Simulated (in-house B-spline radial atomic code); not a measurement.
The francium ion Fr⁴⁺: [Xe] 4f14 5d10 6s1 6p4 (with a hole in an inner shell)

Computed with an all-electron radial atomic-structure program (B-spline basis): Dirac-Hartree-Fock, average of configuration, Fermi nucleus of rms radius 5.6951 fm.

Screening seen three ways: the hydrogenic charge with the same mean radius, Z_r = [3n² - l(l+1)]/(2<r>), the one with the same energy, Z_e = n√(-2ε), and Slater's rules. Values are occupation-weighted means over j. An effective charge above Z reflects the relativistic contraction of the inner shells.

| shell | electrons | ε (eV) | <r> (bohr) | Z_r | Z_e | Slater |
| --- | --- | --- | --- | --- | --- | --- |
| 1s | 2 | -101880 | 0.0148 | 101.34 | 86.53 | 86.70 |
| 2s | 2 | -18831 | 0.06146 | 97.63 | 74.41 | 82.85 |
| 2p | 6 | -16154 | 0.05652 | 88.46 | 68.91 | 82.85 |
| 3s | 2 | -4754.9 | 0.1596 | 84.57 | 56.08 | 75.75 |
| 3p | 6 | -3977.5 | 0.1621 | 77.14 | 51.29 | 75.75 |
| 3d | 10 | -3140.7 | 0.1485 | 70.70 | 45.58 | 65.85 |
| 4s | 2 | -1225.2 | 0.3498 | 68.61 | 37.96 | 59.25 |
| 4p | 6 | -963.33 | 0.3722 | 61.80 | 33.66 | 59.25 |
| 4d | 10 | -648.17 | 0.3902 | 53.81 | 27.61 | 47.85 |
| 4f | 14 | -317.23 | 0.3965 | 45.39 | 19.31 | 36.45 |
| 5s | 2 | -292.08 | 0.7567 | 49.56 | 23.17 | 29.35 |
| 5p | 6 | -211.15 | 0.8456 | 43.16 | 19.70 | 29.35 |
| 5d | 10 | -110.46 | 1.023 | 33.74 | 14.25 | 15.85 |
| 6s | 1 | -74.439 | 1.7 | 31.77 | 14.03 | 10.30 |
| 6p | 4 | -52.521 | 2.014 | 26.32 | 11.79 | 10.30 |

The least bound orbital is 6p3/2 at -50.46 eV, and it is also the most diffuse (<r> = 2.075 bohr).

Spin-orbit splittings of the orbital energies (j = l + 1/2 above j = l - 1/2 when positive): 2p 2913 eV, 3p 668.6 eV, 3d 138.1 eV, 4p 171.3 eV, 4d 32.16 eV, 4f 7.807 eV, 5p 36.77 eV, 5d 5.305 eV, 6p 6.198 eV.

For the 1s electron the small component carries 11.2 % of the norm, the zero-frequency Breit interaction raises the level by 420.6 eV, self-energy by 280.1 eV, and vacuum polarisation lowers it by 64.53 eV.

Time and hardware: the calculation behind this needed 1.5 s (wall time) on one thread (processor not recorded).
